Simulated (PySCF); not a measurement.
Ranking problems on computed properties.

Species are written as SMILES; each is one conformer at its optimised geometry, gas phase, non-relativistic unless stated. Electronic properties by PySCF.

The conformers computed, where there is a choice (atom-mapped SMILES and torsion angles):
- `[CH3:1][CH2:2]/[CH:3]=[C:4]1/[CH2:5][Si@@H:6]([F:7])[C@H:8]1[Cl:9]`: C1–C2–C3–C4 -127°
- `[CH:1]#[C:2][CH2:3][CH2:4][C@H:5]([Cl:6])[SiH2:7][CH2:8][F:9]`: C2–C3–C4–C5 178°, C3–C4–C5–Cl6 -176°, C4–C5–Si7–C8 166°, C5–Si7–C8–F9 168°
- `[N:1]#[C:2][SiH2:3]/[CH:4]=[C:5]1[CH:6]=[CH:7][C:8]/1=[CH:9]/[F:10]`: C2–Si3–C4–C5 178°
- `[CH2:1]=[CH:2][C:3](=[CH2:4])[SiH2:5][C@@H:6]([Cl:7])[CH2:8][F:9]`: C1–C2–C3–C4 179°, C2–C3–Si5–C6 -83°, C3–Si5–C6–Cl7 -56°, Si5–C6–C8–F9 61°
- `[O:1]=[CH:2][O:3]/[C:4]([SiH3:5])=[CH:6]/[SiH3:7]`: O1–C2–O3–C4 0°, C2–O3–C4–Si5 -3°
- `[N:1]#[C:2][SiH2:3][c:4]1[cH:5][cH:6][c:7]([F:8])[cH:9][cH:10]1`: C2–Si3–C4–C5 -74°
- `[CH:1]#[C:2][Si@H:3]([CH2:4][SiH3:5])[N:6]([SiH3:7])[SiH2:8][Cl:9]`: C2–Si3–C4–Si5 -179°, C2–Si3–N6–Si7 67°, Si3–N6–Si8–Cl9 -86°

The conformers of `C=C(Cl)[C@@H]1C[C@@H](F)C[SiH2]1`, `CN[Si@@H](N)NCCN` and `C=C(Cl)[C@@H]1C[C@H](F)C[SiH2]1` aren't listed.

(1) Rank by HOMO–LUMO gap, highest first (PBE0/pcSseg-1 at GFN2-xTB geometries).
A. `C#CCC[C@H](Cl)[SiH2]CF`
B. `C(=C)C(=C)[SiH2][C@@H](Cl)CF`
C. `C=C(Cl)[C@@H]1C[C@@H](F)C[SiH2]1`
D. `N#C[SiH2]/C=C1C=CC/1=C/F`
E. `CC/C=C1/C[Si@@H](F)[C@H]1Cl`

(2) Give the two extremes of that set in kcal/mol.

(3) Rank by dipole moment, lowest first (PBE0/pcSseg-1 at GFN2-xTB geometries).
A. `O=CO/C([SiH3])=C/[SiH3]`
B. `CC/C=C1/C[Si@@H](F)[C@H]1Cl`
C. `N#C[SiH2]c1ccc(F)cc1`
D. `C=CC(=C)[SiH2][C@@H](Cl)CF`

(4) Rank by HOMO energy, lowest first (PBE0/pcSseg-1 at GFN2-xTB geometries).
A. `CN[Si@@H](N)NCCN`
B. `C#C[Si@H](C[SiH3])N([SiH3])[SiH2]Cl`
C. `CC/C=C1/C[Si@@H](F)[C@H]1Cl`
D. `O=CO/C([SiH3])=C/[SiH3]`
E. `C=C(Cl)[C@@H]1C[C@H](F)C[SiH2]1`
F. `C=CC(=C)[SiH2][C@@H](Cl)CF`

(5) By how much do the two ends of that ranking differ?

(6) Rank by smallest rotational constant, lowest first (GFN2-xTB).
A. `N#C[SiH2]c1ccc(F)cc1`
B. `C=CC(=C)[SiH2][C@@H](Cl)CF`
C. `C#C[Si@H](C[SiH3])N([SiH3])[SiH2]Cl`
D. `O=CO/C([SiH3])=C/[SiH3]`

Results:

(1) A (7.95 eV), C (7.11 eV), E (6.25 eV), B (5.92 eV), D (5.53 eV).

(2) `N#C[SiH2]/C=C1C=CC/1=C/F`: 127 kcal/mol; `C#CCC[C@H](Cl)[SiH2]CF`: 183 kcal/mol.

(3) D (0.68 D), A (1.79 D), B (3.20 D), C (3.59 D).

(4) B (-7.90 eV), D (-7.72 eV), E (-7.34 eV), C (-7.20 eV), F (-7.07 eV), A (-6.25 eV).

(5) By 1.65 eV, between `CN[Si@@H](N)NCCN` and `C#C[Si@H](C[SiH3])N([SiH3])[SiH2]Cl`.

(6) C (0.426 GHz), A (0.523 GHz), B (0.702 GHz), D (0.809 GHz).

Timing: 10 timed runs behind this (PBE0/pcSseg-1 NMR shielding; inputs of 15 to 22 atoms) took 38 s to 2.3 min of wall time each (median 83 s), on one thread of Arm Neoverse N1 or Arm Neoverse V1. The hosts were shared with other jobs.
